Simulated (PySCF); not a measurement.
Molecule: SMILES C#CCC(=O)OC=C, C6H6O2.

Cartesian coordinates in Å; atom numbers follow the order of the lines, from 1:
```xyz
14

C    -3.730    0.267    0.659
C    -2.654   -0.210    0.452
C    -1.346   -0.777    0.205
C    -0.265    0.286    0.134
O    -0.412    1.466    0.268
O     0.922   -0.311   -0.110
C     2.044    0.477   -0.218
C     3.227   -0.055   -0.460
H    -4.677    0.681    0.839
H    -1.081   -1.479    1.002
H    -1.343   -1.329   -0.739
H     1.864    1.537   -0.089
H     4.098    0.565   -0.545
H     3.352   -1.117   -0.580
```

Frames of a GFN2-xTB Langevin trajectory at 400 K; GIAO PBE0/pcSseg-1 shieldings in PySCF 2.14, gas phase, non-relativistic; equivalent atoms averaged within each frame.

δ = σ(ref) − σ, references computed at the same level: 13C (186.93 ppm), 1H (31.72 ppm) against TMS; 17O (336.08 ppm) vs H2O. The references are static minima.

Question: How do the shifts (ppm) fluctuate along the trajectory?

Answer: 
```tsv
time (fs)	C4	C7	C8	C1	C2	C3	O5	O6	H12	H13
250	168.9	154.1	99.9	83.0	82.9	26.7	426.2	278.8	8.22	5.77
425	161.3	161.2	108.3	83.6	78.7	22.4	412.2	290.6	7.98	5.89
625	183.3	160.8	107.8	80.9	79.3	26.6	493.0	328.3	7.52	5.36
800	174.5	161.2	114.5	84.2	87.1	31.2	457.9	277.6	9.00	5.13
1000	184.6	151.6	101.0	84.2	88.6	28.3	519.0	285.6	7.19	3.50
mean of frames	174.5	157.8	106.3	83.2	83.3	27.0	461.7	292.2	7.98	5.13
standard deviation	9.8	4.6	6.0	1.4	4.5	3.2	44.7	20.9	0.69	0.96
```

5 frames give an uncertainty of the mean of about the standard deviation over 2.2 at best, since frames this close in time may not be independent; classical motion lacks zero-point vibration, and the reference would need the same averaging.

Cost: 5 timed runs behind this (PBE0/pcSseg-1 NMR shielding; inputs of 14 atoms) took 32 to 43 s of wall time each (median 33 s), on one thread of Arm Neoverse N1. The hosts were shared with other jobs.
